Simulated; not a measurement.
Two isomers of C3H7BSi: A = `C=CB1C[SiH2]1`, B = `C#CB[SiH2]C`.

Program: an electronic-structure code. Geometries: PBE0-D4/def2-TZVP. ΔE: electronic, gas phase. CCSD(T)/CBS is the MP2 limit (def2-TZVPP, def2-QZVPP) plus CCSD(T) − MP2 in def2-TZVPP, frozen cores. DFT in def2-TZVPP. B3LYP here is the variant with VWN-RPA as its local correlation; programs differ in this. Each species was taken in one conformer, which may not be the lowest.

Problem. Which is lower in electronic energy at CCSD(T)/CBS, and by how much? (An estimate is asked.)

Solution. The program gave: B, by 4.6 kcal/mol.

Problem. Give E(B) − E(A) in kcal/mol with ωB97M-V, PBE-D4, B3LYP, B2PLYP, B3LYP-D4, CCSD/def2-TZVPP, HF/def2-TZVPP. (An estimate is asked.)

Solution. The program gave: ωB97M-V -2.8, PBE-D4 1.3, B3LYP -5.3, B2PLYP -6.0, B3LYP-D4 -4.9, CCSD/def2-TZVPP -6.0, HF/def2-TZVPP -13.4. The order is the other way round with PBE-D4.

Largest T1 diagnostic: 0.014.

In def2-TZVPP, CCSD(T) changes the Hartree–Fock value by +8.7 kcal/mol (the triples alone add +1.4 kcal/mol) and MP2 changes it by +8.4 kcal/mol.

Wall times of runs on species here (12 atoms): PBE-D4/def2-TZVPP single point (2 runs), 2 to 2.7 s each; CCSD(T)/def2-TZVPP single point (2 runs), 90 s to 2.4 min each. They ran on 4 threads of AMD EPYC 7B13 or Arm Neoverse V2. The hosts were shared, so the times are rough. The program was a development build.
